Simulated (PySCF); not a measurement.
Species: trans-Zr(THF)2F4, C₈H₁₆F₄O₂Zr (singlet state).
Geometry (PBE0-D3(BJ)/def2-SVP, Å), atoms numbered from 1 in this order:
```xyz
31
C8H16F4O2Zr angstrom
Zr    -0.326   -0.062   -0.006
O      0.019   -0.976    2.031
C      1.316   -1.233    2.613
C      1.052   -1.335    4.101
C     -0.349   -1.931    4.146
C     -1.040   -1.249    2.980
H      1.988   -0.420    2.316
H      1.699   -2.174    2.188
H      1.807   -1.951    4.609
H      1.065   -0.335    4.564
H     -0.311   -3.022    3.994
H     -0.871   -1.742    5.095
H     -1.798   -1.860    2.476
H     -1.498   -0.290    3.260
O     -0.180    0.830   -2.096
C      1.037    1.032   -2.824
C      0.560    1.258   -4.244
C     -0.717    2.067   -4.021
C     -1.294    1.450   -2.751
H      1.667    0.146   -2.677
H      1.556    1.916   -2.415
H      1.305    1.780   -4.861
H      0.332    0.293   -4.724
H     -0.476    3.129   -3.858
H     -1.421    2.008   -4.863
H     -1.749    2.184   -2.069
H     -2.032    0.660   -2.968
F      1.618   -0.295    0.003
F     -2.133   -0.118    0.731
F     -0.275    1.855    0.365
F     -0.714   -1.626   -1.102
```

Computed with TDDFT CAM-B3LYP/def2-SVPD, vertical, gas phase, core orbitals frozen in the response, def2 core potentials past Kr (PySCF). Spin–orbit coupling is left out. Note that the optimisation stopped short of convergence; the values belong to its last geometry.

Transition dipole moments from the ground state, in atomic units and in the frame of the coordinates above (overall signs are arbitrary), for the states with f of 0.002 or more among the lowest 9:

| state | E (eV) | μx | μy | μz |
| --- | --- | --- | --- | --- |
| S2 | 7.824 | 0.003 | 0.095 | 0.059 |
| S3 | 7.971 | 0.082 | 0.211 | 0.040 |
| S4 | 8.028 | -0.062 | -0.125 | 0.027 |
| S5 | 8.036 | 0.013 | -0.210 | -0.072 |
| S7 | 8.128 | -0.071 | 0.272 | -0.546 |
| S9 | 8.491 | -0.023 | -0.053 | 0.092 |

(1) What oscillator strength does each state have?

(2) Which bond between heavy atoms lies closest to the direction of the S7 transition dipole?

(3) What angle do the transition dipoles of S3 and S7 make?

(4) How is the summed strength of these states shared among x, y and z?

(5) What peak molar absorption coefficient would the strongest computed level give as a lone Gaussian band 0.3 eV wide at half height?

Answers

(1) f = (2/3) ΔE |μ|² with ΔE in hartree (27.2114 eV).

| state | \|μ\|² (au) | \|μ\| (D) | f |
| --- | --- | --- | --- |
| S2 | 0.013 | 0.29 | 0.002 |
| S3 | 0.053 | 0.58 | 0.010 |
| S4 | 0.020 | 0.36 | 0.004 |
| S5 | 0.050 | 0.57 | 0.010 |
| S7 | 0.377 | 1.56 | 0.075 |
| S9 | 0.012 | 0.28 | 0.002 |

(2) Zr1–O2, at 3° from it; next Zr1–O15 at 11°.

(3) |cos θ| = |μa·μb| / (|μa| |μb|) = 0.21, so θ ≈ 78° (taken between 0 and 90°, since the signs are arbitrary).

(4) (2/3) Σ ΔE μα² gives 0.003 for x, 0.037 for y and 0.063 for z, 0.104 in all.

(5) ε(max) = 2.175×10⁸ f / FWHM, with the width in cm⁻¹. S7: 2.175×10⁸ × 0.0751 / 2420 ≈ 6700 L mol⁻¹ cm⁻¹.

The TDDFT CAM-B3LYP/def2-SVPD run behind this (31 atoms in its input) took 4.3 min of wall time on 2 threads of Intel Xeon 6975P-C, with a peak memory of 4.6 GiB. The host was shared with other jobs, which can slow a run.
